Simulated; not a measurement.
Abstraction of Br: CHBr2F + CHBr2 → CHBrF + CHBr3

Species: CHBr2F (dibromofluoromethane) `FC(Br)Br`, singlet; CHBr2 `Br[CH]Br`, doublet; CHBrF `F[CH]Br`, doublet; CHBr3 (bromoform) `BrC(Br)Br`, singlet. A radical takes Br: the energy is the difference in strength between two C–Br bonds in different surroundings.

Shapes, held fixed at every level: PBE0-D4/def2-TZVP. Programs: an electronic-structure code. The zero-point and thermal change to 298 K, harmonic and unscaled (PBE0-D4/def2-TZVP), is +0.3 kJ/mol.

```tsv
level	kind	ΔH(298 K) (kJ/mol)	less CCSD(T)/def2-TZVPP
MP2/def2-TZVPP	perturbation theory	+15.2	-7.2
HF/def2-SVP	Hartree–Fock	+24.3	+1.9
SPW92/def2-TZVPP	LDA	+28.5	+6.1
PBE-D4/def2-TZVPP	GGA	+24.5	+2.1
wB97M-V/def2-TZVPP	range-separated hybrid	+23.9	+1.5
CCSD(T)/def2-SVP	coupled cluster or CI	+21.6	-0.8
CCSD/def2-TZVPP	coupled cluster or CI	+23.2	+0.8
CCSD(T)/def2-TZVPP	coupled cluster or CI	+22.4	0.0
```

The highest level, CCSD(T)/def2-TZVPP, gives ΔH(298 K) = +22.4 kJ/mol; the levels span +15.2 to +28.5. The column of differences is taken from that level and isn't an error. No measured value is set beside it here. Open shells run unrestricted. Relativity is left out for Br. Outer-core shells of Br are correlated, in sets that cover them unevenly.

Timing: 24 timed runs behind this (inputs of 4 to 5 atoms) took 0.8 s to 2.4 min of wall time each (median 8 s), on 2 to 4 threads of Arm Neoverse V1 (where recorded). Some hosts were shared with other jobs. The program was a development build.
